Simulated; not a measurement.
```yaml
crystal:
  periodic: [false, false, false]
  atoms:
    - {symbol: C, position_ang: [3.474251, 5.160215, -0.016916]}
    - {symbol: C, position_ang: [2.694024, 4.149158, -0.174511]}
    - {symbol: C, position_ang: [1.694636, 2.984281, -0.066261]}
    - {symbol: C, position_ang: [2.514654, 1.656519, -0.021668]}
    - {symbol: C, position_ang: [4.122020, 1.571116, 0.023361]}
    - {symbol: C, position_ang: [4.366398, 0.101229, -0.150491]}
    - {symbol: C, position_ang: [3.160014, -0.545981, -0.158366]}
    - {symbol: N, position_ang: [1.987571, 0.355533, 0.038947]}
    - {symbol: C, position_ang: [2.894808, -1.908545, 0.028479]}
    - {symbol: C, position_ang: [3.913635, -2.783170, -0.088172]}
    - {symbol: C, position_ang: [5.219520, -3.232340, -0.104525]}
    - {symbol: C, position_ang: [1.671973, -2.581162, -0.065009]}
    - {symbol: C, position_ang: [1.533861, -4.043338, -0.077894]}
    - {symbol: C, position_ang: [0.213613, -4.133944, -0.055378]}
    - {symbol: C, position_ang: [-0.641778, -3.177636, -0.044050]}
    - {symbol: N, position_ang: [0.313841, -1.986159, -0.019662]}
    - {symbol: C, position_ang: [-2.027131, -2.831339, -0.120756]}
    - {symbol: C, position_ang: [-2.720320, -4.205365, 0.022013]}
    - {symbol: C, position_ang: [-3.530016, -5.030568, 0.024210]}
    - {symbol: C, position_ang: [-2.563437, -1.698939, -0.051304]}
    - {symbol: C, position_ang: [-3.953173, -1.381826, 0.018244]}
    - {symbol: C, position_ang: [-4.201839, -0.232315, -0.031938]}
    - {symbol: C, position_ang: [-2.919350, 0.556299, 0.033675]}
    - {symbol: N, position_ang: [-1.943257, -0.334787, -0.026396]}
    - {symbol: C, position_ang: [-2.885712, 1.870066, -0.154830]}
    - {symbol: C, position_ang: [-4.082786, 2.658577, -0.159444]}
    - {symbol: C, position_ang: [-4.957735, 3.416579, 0.065511]}
    - {symbol: C, position_ang: [-1.683850, 2.582011, 0.009199]}
    - {symbol: C, position_ang: [-1.448542, 4.048484, -0.240051]}
    - {symbol: C, position_ang: [-0.300725, 4.354073, 0.002545]}
    - {symbol: C, position_ang: [0.556470, 3.091090, -0.057181]}
    - {symbol: N, position_ang: [-0.305521, 1.961050, 0.003314]}
    - {symbol: H, position_ang: [4.026550, 5.908091, -0.025480]}
    - {symbol: H, position_ang: [4.720857, 2.504435, -0.099424]}
    - {symbol: H, position_ang: [5.125134, -0.397339, -0.156619]}
    - {symbol: H, position_ang: [6.078749, -4.071268, -0.054854]}
    - {symbol: H, position_ang: [2.288536, -4.718116, -0.263647]}
    - {symbol: H, position_ang: [-0.319110, -5.407843, -0.174554]}
    - {symbol: H, position_ang: [-3.907692, -6.107769, 0.118924]}
    - {symbol: H, position_ang: [-4.598994, -2.376224, -0.130478]}
    - {symbol: H, position_ang: [-5.398345, 0.373535, 0.097059]}
    - {symbol: H, position_ang: [-5.996694, 3.902668, 0.013885]}
    - {symbol: H, position_ang: [-2.159449, 4.638297, 0.063294]}
    - {symbol: H, position_ang: [0.358908, 5.201592, -0.172562]}
    - {symbol: Mn, position_ang: [-0.098287, -0.050509, 0.106539]}
    - {symbol: Cl, position_ang: [-0.110392, 0.066281, 2.535576]}
basis:
  gaussian: {orbitals: "6-31G*", fitting: {mean_field: def2-universal-jkfit}, point_charges: [{charge: -1.00, position_ang: [8.601, 0.078, -0.404]}]}
magnetization: {spin_polarized: true, initial_magnetization: 4}
hamiltonian: {xc: {name: wB97X}}
scf: {omitted_lower_state_checks: [starts]}
```

```sh
$ dft run in.yaml --threads 4 --pin off --events-out ev --progress --plain --max-ram 66560MiB --backend cuda --devices 0, --max-vram 37GiB
```

Shortened log:

```
Functional definition: wB97X
3016 factors; integrals over basis functions are off by at most 2.3e-1 eV
3016 factors; integrals over basis functions are off by at most 3.5e-7 eV
mean field evaluation 1: about -78974.0601 eV, gradient 6.5e1 eV
mean field evaluation 2: about -78728.7673 eV, gradient 2.1e2 eV
mean field evaluation 4: about -78987.6358 eV, gradient 4.6e1 eV
mean field evaluation 8: about -78996.4713 eV, gradient 1.7e0 eV
mean field evaluation 16: about -78996.5721 eV, gradient 9.6e-1 eV
mean field -78998.70016782 eV, -2903.1486839254 hartree, gradient 8.9e-6 eV, S^2 6.230458; 0 other end points of the search recorded, 0 dependent functions left out
reference -78998.70010390 eV, -2903.1486815760 hartree; 127, 123 occupied and 432, 436 virtual orbitals, 3016 factors
Total energy: -78998.70010390 eV, -2903.1486815760 hartree
Checks for a lower state left out: starts
```

It took 49 s on 4 threads of AMD EPYC 7R13 on a shared host and a share (37 GiB) of an NVIDIA H100 80GB HBM3, peak host memory 1.8 GiB.

The 6-31G sets use Cartesian d functions. The charge 0 quintet is spin-contaminated (final ⟨S²⟩ up to 6.23, 6.00 for a pure state).
